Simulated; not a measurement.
Isoelectronic series with 67 electrons, all held in the configuration [Xe] 4f11 6s2, which need not be the ground one along the series. Method: Dirac Kohn-Sham, LDA (Slater exchange, Perdew-Wang correlation), spin-unpolarised, spherical densities, point nucleus; open shells fill j = l - 1/2 first; computed with a radial shooting solver on a logarithmic mesh with Libxc functionals. Total energies (hartree) and orbital eigenvalues (eV):

| ion | E (hartree) | 4f7/2 | 4f5/2 | 6s1/2 | 5p3/2 |
|---|---|---|---|---|---|
| Ho | -12620.4083 | -2.8418 | -3.8189 | -3.9407 | -24.5277 |
| Er+ | -13091.1030 | -17.9372 | -19.0921 | -10.9062 | -36.9318 |
| Tm2+ | -13572.3508 | -36.6982 | -38.0447 | -19.4793 | -51.6994 |
| Yb3+ | -14064.1927 | -58.3624 | -59.9162 | -29.3891 | -68.2991 |
| Lu4+ | -14566.6911 | -82.5947 | -84.3727 | -40.5079 | -86.5176 |
| Hf5+ | -15079.9205 | -109.1970 | -111.2172 | -52.7604 | -106.2380 |
| Ta6+ | -15603.9652 | -138.0355 | -140.3170 | -66.0969 | -127.3858 |
| W7+ | -16138.9171 | -169.0132 | -171.5762 | -80.4826 | -149.9090 |
| Re8+ | -16684.8749 | -202.0564 | -204.9220 | -95.8922 | -173.7697 |
| Os9+ | -17241.9442 | -237.1072 | -240.2977 | -112.3070 | -198.9391 |
| Ir10+ | -17810.2365 | -274.1194 | -277.6579 | -129.7127 | -225.3944 |
| Pt11+ | -18389.8700 | -313.0547 | -316.9656 | -148.0989 | -253.1178 |
| Au12+ | -18980.9688 | -353.8817 | -358.1903 | -167.4580 | -282.0949 |
| Hg13+ | -19583.6636 | -396.5735 | -401.3065 | -187.7844 | -312.3137 |
| Tl14+ | -20198.0916 | -441.1074 | -446.2923 | -209.0747 | -343.7648 |
| Pb15+ | -20824.3968 | -487.4638 | -493.1294 | -231.3268 | -376.4400 |
| Bi16+ | -21462.7305 | -535.6254 | -541.8016 | -254.5401 | -410.3328 |
| Po17+ | -22113.2512 | -585.5773 | -592.2952 | -278.7150 | -445.4377 |
| At18+ | -22776.1253 | -637.3060 | -644.5980 | -303.8531 | -481.7502 |
| Rn19+ | -23451.5275 | -690.7996 | -698.6991 | -329.9569 | -519.2667 |
| Fr20+ | -24139.6413 | -746.0475 | -754.5893 | -357.0297 | -557.9841 |
| Ra21+ | -24840.6591 | -803.0398 | -812.2599 | -385.0759 | -597.8999 |
| Ac22+ | -25554.7836 | -861.7678 | -871.7034 | -414.1002 | -639.0123 |
| Th23+ | -26282.2277 | -922.2234 | -932.9130 | -444.1083 | -681.3199 |

4f7/2 drops below 6s1/2 between Ho and Er+. 4f7/2 drops below 5p3/2 between Lu4+ and Hf5+. 4f5/2 drops below 6s1/2 between Ho and Er+. 4f5/2 drops below 5p3/2 between Lu4+ and Hf5+.

Time and hardware: 24 timed runs behind this needed 0.16 to 0.22 s of wall time each (median 0.17 s), on one thread (processor not recorded).
